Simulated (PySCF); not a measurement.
# Telling isomers of C$_{6}$H$_{6}$O$_{2}$ apart by NMR

Theoretical values (PySCF): geometry: GFN2-xTB, shielding tensors at PBE0/pcSseg-1 (GIAO). No solvent model, relativity neglected, single conformer, averaged over atoms made equivalent by symmetry, fast rotation or ring inversion.

Referencing at the same level of theory: 1H (31.72 ppm) and 13C (186.93 ppm) against TMS. Where no couplings were computed, multiplicities follow the n + 1 count of equivalent neighbours, and m marks all less simple cases (inequivalent or close neighbours, rings, F or P nearby). Acid and N–H amide carbonyl carbons lie up to 10 ppm further downfield in solution (hydrogen bonding). Shifts are as computed. Against solution values, carbons near 30 ppm lie about +3 ppm off and those near 130 ppm about +5 ppm. Of 1211 compounds with measured shifts, 218 miss one by over three times the rms of a fit or turn the order of signals round; such compounds aren't used in these exercises. OH and NH positions are gas-phase values without hydrogen bonding to other molecules.

(1) Tabulate the signals of `C=C=C=C(C)C(=O)O`, `CC(=O)C#CC(C)=O`, `Cc1cc(=O)cco1`, `C#C/C=C\C(=O)OC` and their relative energies.

(2) What is the quickest way to tell Cc1cc(=O)cco1 from C#C/C=C\C(=O)OC?

(3) What is the quickest way to tell C=C=C=C(C)C(=O)O from C#C/C=C\C(=O)OC?

(4) What is the quickest way to tell CC(=O)C#CC(C)=O from Cc1cc(=O)cco1?

Answers

(1) 
```tsv
SMILES	carbon types	δC	δH	E rel. (kcal/mol)
C=C=C=C(C)C(=O)O	4×C 1×CH2 1×CH3	192.0, 182.7, 169.7, 118.3, 108.8, 23.3	5.95 (br s, 1H), 5.93 (s, 2H), 2.29 (s, 3H)	33.7
CC(=O)C#CC(C)=O	4×C 2×CH3	186.8, 91.8, 36.1	2.42 (s, 6H)	39.4
Cc1cc(=O)cco1	2×C 3×CH 1×CH3	178.0, 169.9, 159.2, 125.5, 124.6, 23.2	7.68 (d, 1H), 6.31 (d, 1H), 6.24 (s, 1H), 2.29 (s, 3H)	0.0
C#C/C=C\C(=O)OC	2×C 3×CH 1×CH3	171.8, 139.6, 132.7, 108.8, 84.8, 53.5	6.45 (m, 1H), 6.38 (m, 1H), 3.91 (s, 3H), 3.85 (d, 1H)	44.4
```

Energies are electronic energies at PBE0/pcSseg-1 on these geometries, without zero-point or thermal terms, each for the one conformer computed, which needn't be the lowest.

(2) Both give the same number of carbon signals, with the same numbers of each carbon type, so the positions decide. The first has a methyl carbon on an unsaturated ring (CH3) at 23.2 ppm, the second an alkyne carbon (C) at 84.8 ppm. Their most deshielded carbons lie at 178.0 and 171.8 ppm. In the proton spectra the most deshielded non-exchanging signals are 7.68 (d, 1H) and 6.45 (m, 1H).

(3) Both give the same number of carbon signals, but DEPT or the intensities differ. The first has a terminal carbon of a cumulated C=C=C unit (CH2) at 108.8 ppm, the second an α carbon of a C=C–C=O unit (CH) at 139.6 ppm. Their most deshielded carbons lie at 192.0 and 171.8 ppm. In the proton spectra the most deshielded non-exchanging signals are 5.93 (s, 2H) and 6.45 (m, 1H).

(4) Count the carbon signals: 3 against 6. The first has an alkyne carbon (C) at 91.8 ppm, the second a unsaturated ring CH at 159.2 ppm. Their most deshielded carbons lie at 186.8 and 178.0 ppm. In the proton spectra the most deshielded non-exchanging signals are 2.42 (s, 6H) and 7.68 (d, 1H).

Timing: 4 timed runs behind this (PBE0/pcSseg-1 NMR shielding; inputs of 14 atoms) took 15 to 34 s of wall time each, on one thread of Arm Neoverse V1 (where recorded). Some hosts were shared with other jobs, which can slow a run.
